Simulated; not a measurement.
C8H24Al2P2⁻, that is (Et2Al-mu-PH2)2 with one electron more. Charge -1, multiplicity 2. Geometry PBE-D4/def2-SVP, that of the neutral singlet; atoms count from 1.

```xyz
36

Al    1.607    1.216   -0.391
C     3.345    0.880    0.507
C     3.422   -0.387    1.373
C     1.158    2.736   -1.590
C    -0.272    2.749   -2.153
P     0.734   -0.862   -1.420
Al   -1.280   -1.029    0.002
C    -1.210   -2.659    1.134
C     0.125   -2.933    1.842
C    -2.863   -0.362   -0.999
C    -4.036    0.060   -0.098
P    -0.274    0.895    1.185
H     4.133    0.853   -0.281
H     3.584    1.779    1.120
H     4.414   -0.520    1.856
H     3.230   -1.307    0.781
H     2.669   -0.377    2.191
H     1.356    3.678   -1.027
H     1.898    2.740   -2.423
H    -1.037    2.780   -1.347
H    -0.470    3.622   -2.812
H    -0.489    1.841   -2.757
H     0.511   -0.828   -2.830
H     1.616   -1.984   -1.346
H    -1.489   -3.526    0.490
H    -2.032   -2.581    1.882
H     0.413   -2.102    2.521
H     0.105   -3.857    2.460
H     0.961   -3.053    1.120
H    -3.186   -1.165   -1.701
H    -2.554    0.486   -1.650
H    -4.401   -0.780    0.532
H    -3.748    0.877    0.600
H    -4.912    0.429   -0.676
H     0.103    0.670    2.545
H    -1.132    2.024    1.361
```

The highest occupied level of the charge -1 doublet lies above zero (up to 1.97 eV). By energy differences it is unbound by 0.52 eV (vertical, to the charge 0 singlet, at PBE0-D4/def2-SVP) and held by the finite basis.

Problem. Estimate the Mulliken populations of the heavy atoms from the PBE0/def2-SVP orbitals of the program.

Solution. 
```csv
atom,charge (e),spin (α − β)
Al1,0.59,0.24
C2,-0.36,-0.01
C3,-0.06,0.01
C4,-0.36,-0.01
C5,-0.07,0.00
P6,-0.35,0.12
Al7,0.56,0.25
C8,-0.36,-0.01
C9,-0.06,0.01
C10,-0.35,-0.01
C11,-0.09,0.00
P12,-0.35,0.12
```
Mulliken values and Mayer orders depend strongly on the basis.

Problem. Where does the spin sit?

Solution. Summed by element: Al 0.50, C -0.03, P 0.24, H 0.29, of 1 unpaired in all. Largest on single atoms: Al7 0.25, Al1 0.24, P6 0.12.

Problem. And the Mayer bond orders between bonded heavy atoms (over 0.3)?

Solution. Al1–C2 0.82 (1.99 Å); Al1–C4 0.82 (1.99 Å); Al1–P6 0.73 (2.48 Å); Al1–P12 0.73 (2.47 Å); C2–C3 1.07 (1.54 Å); C4–C5 1.08 (1.54 Å); P6–Al7 0.74 (2.47 Å); Al7–C8 0.82 (1.99 Å); Al7–C10 0.82 (1.99 Å); Al7–P12 0.73 (2.47 Å); C8–C9 1.08 (1.54 Å); C10–C11 1.07 (1.54 Å).
